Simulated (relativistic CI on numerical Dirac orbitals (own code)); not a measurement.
## Radial parameters of Db63+

These numbers are calculated, not measured: Dirac-Coulomb-Breit CI, orbitals from a KLI potential per configuration, QED by a radiative potential, unscaled Slater integrals (own radial code, finite nucleus).

Slater integrals F^k, G^k are unscaled and averaged over j, outside the closed core [Ar] 3d10; ζ comes from projecting the Hamiltonian with its Breit term on Σ l·s of the shell.

- 4s2 4p6 4d6: F^2(4d,4d) = 384490, F^4(4d,4d) = 261860, ζ(4d) = 362130 cm⁻¹; <r>(4d) = 0.258, <r^2>(4d) = 0.0763 (bohr units).
- 4s2 4p6 4d5 4f: F^2(4d,4d) = 384310, F^4(4d,4d) = 261730, ζ(4d) = 361820, F^2(4d,4f) = 389650, F^4(4d,4f) = 251980, G^1(4d,4f) = 371870, G^3(4d,4f) = 264440, G^5(4d,4f) = 196770, ζ(4f) = 80148 cm⁻¹; <r>(4d) = 0.2581, <r^2>(4d) = 0.07639, <r>(4f) = 0.2357, <r^2>(4f) = 0.06261 (bohr units).
- 4s2 4p5 4d7: ζ(4p) = 3.2637e+06, F^2(4d,4d) = 384440, F^4(4d,4d) = 261820, F^2(4p,4d) = 383910, G^1(4p,4d) = 469870, G^3(4p,4d) = 301160, ζ(4d) = 361450 cm⁻¹; <r>(4p) = 0.2559, <r^2>(4p) = 0.07468, <r>(4d) = 0.258, <r^2>(4d) = 0.07632 (bohr units).

Problem. Give the Racah parameters of the d shell in 4s2 4p6 4d6.

Solution. B = F²/49 − 5F⁴/441 = 4878 cm⁻¹ and C = 35F⁴/441 = 20782 cm⁻¹.

Averages of the first 10 configurations, taken without configuration mixing, which lowers the lowest level and can move excited configurations by several eV; other configurations of the list can lie among them:

```
 Configuration  Parity  States  Average energy above the lowest level (eV)
   4s2 4p6 4d6    even     210                                       186.3
4s2 4p6 4d5 4f     odd    3528                                       596.7
   4s2 4p5 4d7     odd     720                                       766.4
   4s2 4p4 4d8    even     675                                      1351.7
    4s 4p6 4d7    even     240                                      1386.5
 4s 4p6 4d6 4f     odd    5880                                      1793.1
       4p6 4d8    even      45                                      2594.5
4s2 4p6 4d5 5s    even     504                                      1394.3
    4s 4p5 4d8     odd     540                                      1964.3
4s2 4p6 4d5 5d    even    2520                                      1932.1
```

Timing: the calculation behind this took 1.3 s (wall time) on one thread (processor not recorded).
